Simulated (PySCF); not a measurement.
All values below come from PySCF with ωB97X-D3(BJ)/def2-TZVP // PBE0-D3(BJ)/def2-SVP. Isolated molecules, 0 K electronic values unless said otherwise. One relaxed conformer stands for a flexible species; it need not be the lowest. Excitations are Tamm–Dancoff values on a coarser integration grid. The basis has no diffuse functions, so Rydberg states are missing or too high.

Reference species (SMILES): `c1cc(C(F)(F)F)cc(c1)O` (H–O–C–C torsion 180°) (neutral, multiplicity 1).

| Quantity | Value |
|---|---|
| S1–T1 gap (TDA) | 1.21 eV |
| S1 excitation (TDA) | 5.27 eV |

Changed species: `Oc1ccc(C(F)(F)F)cc1` (H–O–C–C torsion 0°).

**Question.** What does the change do to the S1–T1 gap (TDA) and S1 excitation (TDA)?

**Answer.** the S1–T1 gap (TDA) goes up by 0.06 eV, to 1.27 eV; the S1 excitation (TDA) rises by 0.10 eV, to 5.37 eV.
